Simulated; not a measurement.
An input meant for [Te3]- (Te3⁻) (charge -1, doublet).

```yaml
crystal:
  periodic: [false, false, false]
  atoms:
    - {symbol: Te, position_ang: [-1.885757, -1.119350, -0.741982]}
    - {symbol: Te, position_ang: [0.304909, -0.571859, 0.724877]}
    - {symbol: Te, position_ang: [1.580858, 1.691209, 0.017116]}
basis:
  gaussian: {orbitals: def2-TZVPD}
total_charge: -1
magnetization: {spin_polarized: true, initial_magnetization: 1}
hamiltonian: {xc: {name: B2PLYP}, dispersion: d4}
scf: {lower_state_search: off}
```

```sh
$ dft run in.yaml --threads 4 --pin off --events-out ev --progress --plain --max-ram 3916MiB
```

Output, abridged:

```
Error: invalid value for `hamiltonian.dispersion`: no damping is tabulated for this functional; type it, or the functional that lends it
```

Problem. What is wrong with this run?

Solution. The program holds no damping parameters for this pairing of functional and dispersion term, so they'd have to be typed. The input was rejected before any iteration.

The calculation behind this (3 atoms in its input) lasted 0.05 s of wall time on 4 threads of Arm Neoverse V2. The host was shared with other jobs. The program was a development build.
